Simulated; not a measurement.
Task: These are the eigenvalues of the occupied orbitals of an atom or ion with whole-number occupations (eV). Calculated with a radial shooting solver on a logarithmic mesh with Libxc functionals: scalar-relativistic Kohn-Sham, PBEsol, spin-polarised, spherical densities, point nucleus.

orbital  eigenvalue
1s up     -104234.7
1s down   -104234.7
2s up     -19176.37
2s down   -19176.36
2p up     -16155.56
2p down   -16155.54
3s up     -4775.201
3s down   -4775.180
3p up     -3927.044
3p down   -3927.021
3d up     -3142.296
3d down   -3142.274
4s up     -1189.806
4s down   -1189.772
4p up     -912.4106
4p down   -912.3744
4d up     -616.8155
4d down   -616.7755
4f up     -297.2500
4f down   -297.2071
5s up     -267.0389
5s down   -266.9490
5p up     -184.1132
5p down   -184.0227
5d up      -93.6411
5d down    -93.4824
6s up      -58.8010
6s down    -58.1271
6p up      -39.4568
6p down    -38.6939

Which element is it, and in what charge state? The configuration may be excited. Open shells, if any, are filled with parallel spins first.

Result: Z = 88, radium, charge +3: Ra3+ in [Hg] 6p5. The list shows which subshells hold electrons but not how many an open one holds; the 1s level, -3830.6 hartree, gives Z - s = 87.5 by -(Z - s)^2/2, which with screening and relativity narrows Z to a few neighbours, and the depths of the outer levels then fix element, charge and occupations together.

Timing: the calculation behind this needed 0.33 s (wall time) on one thread (processor not recorded).
